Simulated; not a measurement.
Ionisation ladder of xenon, from Xe XXIII to Xe XLIV. Each ion is in the ground configuration listed by NIST, and IE = E(next ion) - E(this ion). Method: scalar-relativistic Kohn-Sham, BLYP, spin-polarised, spherical densities, finite nucleus; open shells are filled with parallel spins first (spin-orbit coupling, left out, can overturn this in heavy ions); Fermi nuclear charge, rms radius 4.7859 fm; computed with a radial shooting solver on a logarithmic mesh with Libxc functionals.

| species | configuration | E (hartree) | IE, Delta-SCF (eV) | -e(HOMO) (eV) | HOMO | <r> HOMO (bohr) | IE, NIST (eV) | kind | error (eV) |
|---|---|---|---|---|---|---|---|---|---|
| Xe XXIII | [Ar] 3d10 4s2 4p2 | -7231.90650 | 693.63 | 677.18 | 4p up | 0.659 | 700 | theory | -6.4 |
| Xe XXIV | [Ar] 3d10 4s2 4p1 | -7206.41604 | 726.73 | 710.50 | 4p up | 0.653 | 736 | theory | -9.3 |
| Xe XXV | [Ar] 3d10 4s2 | -7179.70912 | 824.12 | 807.88 | 4s | 0.631 | 818 | theory | +6.1 |
| Xe XXVI | [Ar] 3d10 4s1 | -7149.42317 | 862.64 | 845.85 | 4s up | 0.625 | 857.0 | semi-emp. | +5.6 |
| Xe XXVII | [Ar] 3d10 | -7117.72185 | 1498.6 | 1459.6 | 3d | 0.272 | 1493 | theory | +5.6 |
| Xe XXVIII | [Ar] 3d9 | -7062.64844 | 1578.5 | 1538.8 | 3d down | 0.269 | 1571 | theory | +7.5 |
| Xe XXIX | [Ar] 3d8 | -7004.64082 | 1659.5 | 1619.3 | 3d down | 0.265 | 1653 | theory | +6.5 |
| Xe XXX | [Ar] 3d7 | -6943.65401 | 1741.7 | 1701.0 | 3d down | 0.262 | 1742 | theory | -0.3 |
| Xe XXXI | [Ar] 3d6 | -6879.64650 | 1824.9 | 1783.7 | 3d down | 0.259 | 1826 | theory | -1.1 |
| Xe XXXII | [Ar] 3d5 | -6812.58150 | 1933.7 | 1890.7 | 3d up | 0.255 | 1919 | theory | +14.7 |
| Xe XXXIII | [Ar] 3d4 | -6741.51945 | 2021.7 | 1978.1 | 3d up | 0.252 | 2023 | theory | -1.3 |
| Xe XXXIV | [Ar] 3d3 | -6667.22250 | 2110.9 | 2066.7 | 3d up | 0.250 | 2113 | theory | -2.1 |
| Xe XXXV | [Ar] 3d2 | -6589.64850 | 2201.1 | 2156.5 | 3d up | 0.247 | 2209 | theory | -7.9 |
| Xe XXXVI | [Ar] 3d1 | -6508.75954 | 2292.2 | 2247.1 | 3d up | 0.245 | 2300 | theory | -7.8 |
| Xe XXXVII | [Ar] | -6424.52361 | 2583.4 | 2543.9 | 3p | 0.273 | 2556 | theory | +27.4 |
| Xe XXXVIII | [Ne] 3s2 3p5 | -6329.58509 | 2664.1 | 2624.8 | 3p down | 0.271 | 2637 | theory | +27.1 |
| Xe XXXIX | [Ne] 3s2 3p4 | -6231.68096 | 2744.0 | 2705.2 | 3p down | 0.270 | 2726 | theory | +18.0 |
| Xe XL | [Ne] 3s2 3p3 | -6130.84184 | 2849.9 | 2808.8 | 3p up | 0.267 | 2811 | theory | +38.9 |
| Xe XLI | [Ne] 3s2 3p2 | -6026.11123 | 2933.5 | 2892.6 | 3p up | 0.266 | 2975 | theory | -41.5 |
| Xe XLII | [Ne] 3s2 3p1 | -5918.30562 | 3016.0 | 2975.9 | 3p up | 0.264 | 3068 | theory | -52.0 |
| Xe XLIII | [Ne] 3s2 | -5807.46882 | 3252.5 | 3216.8 | 3s | 0.271 | 3243 | theory | +9.5 |
| Xe XLIV | [Ne] 3s1 | -5687.94297 | 3343.0 | 3306.2 | 3s up | 0.270 | 3333.8 | semi-emp. | +9.2 |

Reference values: NIST Atomic Spectra Database (exp. = measured, semi-emp. = semi-empirical, theory = theoretical value adopted there). The ionisation energy per charge of the ion left behind rises most, in proportion, at Xe XXVII ([Ar] 3d10), from 33.178 to 55.505 eV. Open shells are spherical and high-spin; term and fine-structure splittings are not resolved. Spin-orbit splitting is averaged out at the scalar-relativistic level.

Cost: 23 timed runs behind this needed 0.08 to 0.16 s of wall time each (median 0.12 s), on one thread (processor not recorded).
